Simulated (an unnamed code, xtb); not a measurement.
PBE against PBE0 for C4H12Si (SMILES CC[SiH](C)C), multiplicity 1. Each level is taken at its own relaxed geometries (xtb for GFN2-xTB; the unnamed code for the rest; where no basis is named, def2-TZVP; DFT functionals carry a dispersion term only where D3 is named).

The structure compared is the lowest at PBE0 among those that both levels reach and that pass the checks made (modes over 15 cm⁻¹, clear bonding, no singlet with degenerate open orbitals and, where defined, T1 under 0.022 for singlets or 0.03 for open shells and <S²> within 0.1 of the pure value). Its geometry at PBE0:

```xyz
17

C      1.0054     1.9052    -0.8412
C      0.3416     1.2269     0.3542
Si     0.1764    -0.6416     0.2044
C     -0.8533    -1.1090    -1.2922
C     -0.5802    -1.3549     1.7650
H      1.1017     2.9843    -0.6937
H      2.0088     1.5084    -1.0176
H      0.4311     1.7538    -1.7589
H     -0.6577     1.6472     0.5207
H      0.9082     1.4392     1.2684
H      1.5467    -1.2159     0.0300
H     -0.9390    -2.1950    -1.3816
H     -0.4073    -0.7351    -2.2170
H     -1.8645    -0.6991    -1.2167
H     -1.5868    -0.9604     1.9293
H      0.0229    -1.1103     2.6430
H     -0.6540    -2.4436     1.7038
```
Charge 0, spin multiplicity 1.

```tsv
quantity	GFN2-xTB	PBE	PBE0	PBE − PBE0
CC[SiH](C)C (Cs) above CC[SiH](C)C (C1) [another conformation, C–C–Si–C torsions 61° against 60/177°] (kcal/mol)	0.2	0.2	0.2	0.0
mean C–C bond (Å)	1.525	1.536	1.526	+0.009
mean C–H bond (Å)	1.088	1.101	1.094	+0.007
mean C–Si bond (Å)	1.905	1.890	1.878	+0.012
mean Si–H bond (Å)	1.476	1.505	1.496	+0.009
highest mode (cm⁻¹)	3048	3051	3132	-82
harmonic zero-point energy (kcal/mol)	92.11	89.97	92.58	-2.61
```

Energy differences are electronic, without zero-point terms. The ab initio and DFT runs are restricted. Only some starts were tried; other isomers or loose complexes may lie lower. Modes are matched by rank, not by symmetry. 

PBE0 is itself an approximate functional, so these are differences between two approximations. Differences are taken before rounding.
Bonds are judged by distance (1.2 times the sum of covalent radii, 1.32 for bridging hydrogen, 1.5 where pieces are held stiffly; atoms across a flat four-ring of two O, N, S or halogen bridges, and doubly bridged s-block atoms, are not joined).
